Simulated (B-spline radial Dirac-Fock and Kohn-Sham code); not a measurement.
# EELS cross sections of the Yb M4 (3d3/2) edge

System: the free ytterbium atom, configuration [Xe] 4f14 6s2. Model: the first Born approximation with generalised oscillator strengths from a Dirac-Hartree-Slater potential (longitudinal and transverse terms; continuum final states only, so no white lines or fine structure). Program: a radial B-spline solver. The edge is taken at 1576.0 eV (tabulated value).

The run's input, task.json:

```json
{"items": [{
  "Z": 70,
  "q": 0,
  "cfg": [[1, 0, 2], [2, 0, 2], [2, 1, 6], [3, 0, 2], [3, 1, 6], [3, 2, 10], [4, 0, 2], [4, 1, 6], [4, 2, 10], [4, 3, 14], [5, 0, 2], [5, 1, 6], [6, 0, 2]],
  "A": 174,
  "rrms": 5.3108,
  "do": "eels",
  "beams": [[60, 5], [60, 50], [60, 100], [80, 20], [80, 50], [100, 5], [100, 20], [120, 5], [120, 20], [120, 100], [200, 10], [200, 20], [200, 100], [300, 50]],
  "edges": {"M4": 1576.0}
}]}
```

Run with: `python xray2_run.py task.json out`

Edge shape dσ/dE in barn per eV:

```
E − edge (eV)  60 kV, 5 mrad  200 kV, 20 mrad  300 kV, 50 mrad
            1         0.0254            0.298            0.561
            3         0.0433            0.482            0.753
            6         0.0804            0.870             1.21
           10          0.143             1.53             2.02
           15          0.223             2.39             3.07
           20          0.285             3.06             3.90
           30          0.351             3.79             4.81
           40          0.378             4.12             5.22
           50          0.387             4.25             5.40
           65          0.380             4.22             5.39
           80          0.364             4.10             5.26
          100          0.344             3.94             5.09
          125          0.319             3.73             4.85
          150          0.294             3.51             4.61
          200          0.252             3.13             4.18
          250          0.217             2.80             3.80
          300          0.187             2.51             3.47
```

For the first setting the maximum lies 50 eV above the edge, a delayed edge: the centrifugal barrier keeps slow electrons of high angular momentum away from the core. The intensity 300 eV above the edge is 48 % of the maximum.

Values without a named source are computed, but for edge energies of neutral atoms, which are taken from tables.
